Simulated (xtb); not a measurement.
xtb input:

```bash
xtb mol.xyz --gfn 2 --sp --chrg -1 --uhf 0
```
mol.xyz:
```
5

B     -0.23132054    -0.00707101     0.79386884
B      0.19449812     0.00594542    -0.66749799
H     -0.56449004    -0.01725533     1.93727311
H      0.34513607     1.04103276    -1.28389129
H      0.40346607    -1.01814949    -1.28523605
```

Which total energy does the run end on?

-4.03746 Eh (GFN2-xTB).
